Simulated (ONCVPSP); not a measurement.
**Hardness and transferability of assorted potentials**

Generated with ld1.x 7.5 (TM, RRKJ, ultrasoft, PAW), atompaw 4.2 or ONCVPSP 4.0.1. The cutoff is in Ry: for ld1.x and atompaw files where the sum of valence levels is converged to 10 mRy in a Bessel basis, for ONCV files where the hardest occupied wave has 1 mHa per electron of residual kinetic energy. The error is the largest all-electron minus pseudo excitation energy over each file’s own four to seven test configurations (ionisations up to +4, promotions, holes and added fractions of an electron), all of which were solved. The labels leave out finer settings (local radius, basis sizes, second energies), which also bear on the numbers. Spin-polarised tests are not counted. The rows are a selection from randomly drawn settings: files with unsolved tests, undetermined cutoffs or missed reference levels are left out.

A true bound ghost makes a file unfit for plane-wave use even where its test errors are small: the radial tests pick states by their node count and pass the ghost by.

| element | potential | cutoff (Ry) | largest error (meV) | bound ghosts |
| --- | --- | --- | --- | --- |
| Si | ONCV, Wu-Cohen, scalar-relativistic, rc 1.70/2.40 (sp), local smoothed, core correction yes, reference 3s2 3p2, qcut 4.4/2.8, projectors 2/2 | 16 | -65 | none |
| Sc | ONCV, PBEsol, scalar-relativistic, rc 1.40/1.15/1.85 (spd), local smoothed, core correction yes, reference 3s2 3p6 3d1 4s0.5, qcut 9.8/6.2/7.7, projectors 2/2/2 | 60 | +63 | none |
| Kr | ONCV, PBE, scalar-relativistic, rc 0.85/1.05/0.55 (spd), local smoothed, core correction yes, reference 3s2 3p6 3d10 4s2 4p5, qcut 13.6/16.5/18.9, projectors 2/2/1 | 1878 | -291 | none |
| In | ONCV, revPBE, scalar-relativistic, rc 2.15/2.00 (sp), local smoothed, core correction yes, reference 5s1 5p2, qcut 2.5/4.6, projectors 2/2 | 65 | -106 | p |
| Sm | ONCV, BLYP, scalar-relativistic, rc 2.40/2.20/3.40 (spd), local smoothed, core correction yes, reference 5s2 5p6 5d1 6s1 6p1, qcut 4.2/4.8/3.7, projectors 2/2/3 | 12 | +3.8 | none |
| Pb | ONCV, PBE, fully relativistic, rc 1.25/1.45/1.55 (spd), local smoothed, core correction yes, reference 5s2 5p6 5d10 6s2 6p1, qcut 8.3/8.5/11.5, projectors 2/2/1 | 60 | -3.1 | none |
| No | ONCV, PBE, scalar-relativistic, rc 3.35/3.05/3.45/1.40 (spdf), local smoothed, core correction yes, reference 5f14 7s2, qcut 2.5/2.9/3/10.4, projectors 2/1/2/2 | 104 | -574 | s, p |

Task: Fill in the row for Nd: ONCV, PBE, scalar-relativistic, rc 2.75/2.25/3.85/3.90 (spdf), local smoothed, core correction yes, reference 5s2 5p6 5d1 6s2, qcut 4.6/6.8/4.3/2.9, projectors 2/2/1/2.

Result: cutoff 30 Ry, largest error -117 meV, bound ghosts: none.

Task: Fill in the row for Rb: ONCV, PBE, scalar-relativistic, rc 2.00/2.90/2.94 (spd), local smoothed, core correction yes, reference 4s2 4p6 5p1, qcut 8/4.9/4.2, projectors 1/2/2.

Result: cutoff 34 Ry, largest error +1.0 meV, bound ghosts: none.

Cost: 9 timed runs behind this took 2.6 to 6.7 s of wall time each (median 4.3 s), on one thread (processor not recorded).
